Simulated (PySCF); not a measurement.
**La(Cp)3 at several levels of theory**

Computed with PySCF 2.14.0 (density fitting, no spin-orbit coupling) at the geometry relaxed with PBE:

```xyz
31
La(Cp)3 (singlet)
La    0.0000    0.0000    0.0000
C     2.6069   -1.2202    0.0000
C     2.5856   -0.3831   -1.1518
C     2.5810    0.9779   -0.7109
C     2.5810    0.9779    0.7109
C     2.5856   -0.3831    1.1518
H     2.6399   -2.3168    0.0000
H     2.6295   -0.7230   -2.1965
H     2.6051    1.8654   -1.3575
H     2.6051    1.8654    1.3575
H     2.6295   -0.7230    2.1965
C    -0.2468    2.8678    0.0000
C    -0.9611    2.4307   -1.1518
C    -2.1374    1.7462   -0.7109
C    -2.1374    1.7462    0.7109
C    -0.9611    2.4307    1.1518
H     0.6865    3.4446    0.0000
H    -0.6886    2.6387   -2.1965
H    -2.9180    1.3234   -1.3575
H    -2.9180    1.3234    1.3575
H    -0.6886    2.6387    2.1965
C    -2.3602   -1.6476    0.0000
C    -1.6245   -2.0477   -1.1518
C    -0.4436   -2.7242   -0.7109
C    -0.4436   -2.7242    0.7109
C    -1.6245   -2.0477    1.1518
H    -3.3264   -1.1278    0.0000
H    -1.9409   -1.9157   -2.1965
H     0.3129   -3.1887   -1.3575
H     0.3129   -3.1887    1.3575
H    -1.9409   -1.9157    2.1965
```

```csv
level,basis,state,HOMO (eV),gap (eV),charge on La1 (e),population of f-type functions on La1 (polarisation alone where 4f lies in the core),dipole about the centre of mass (D),largest force component (eV/Å)
PBE,"La lcecp-1-SVP with ECP46, C def2-SVP, H def2-SVP",singlet,-4.94,2.65,0.60,0.06,0.00,0.01
TPSSh,the same,singlet,-5.29,3.51,0.81,0.05,0.00,0.27
revPBE,the same,singlet,-4.88,2.75,0.68,0.06,0.00,0.20
PBE0,the same,singlet,-5.88,4.33,0.87,0.06,0.00,0.30
```

In the lcecp rows the 4f levels are missing from HOMO and gap, and the state counts the valence alone.

Charges are Mulliken's, which hang on the basis. The relaxation used the grid (50, 194), these runs (75, 302) or, all-electron (x2c bases, spin-free X2C Hamiltonian), (99, 590).

Q: What does TPSS with La lcecp-1-SVP with ECP46, C def2-SVP, H def2-SVP give here?

A: state singlet, HOMO (eV) -4.91, gap (eV) 2.85, charge on La1 (e) 0.71, population of f-type functions on La1 (polarisation alone where 4f lies in the core) 0.05, dipole about the centre of mass (D) 0.00, largest force component (eV/Å) 0.18. Time: 76 s on 8 threads of Arm Neoverse N1, with other jobs on the host, from an already converged density.

In the first row's basis the gap widens with exact exchange: 2.6 to 2.9 eV for PBE, revPBE, TPSS (none); 3.5 to 4.3 eV for TPSSh, PBE0 (a fixed share).
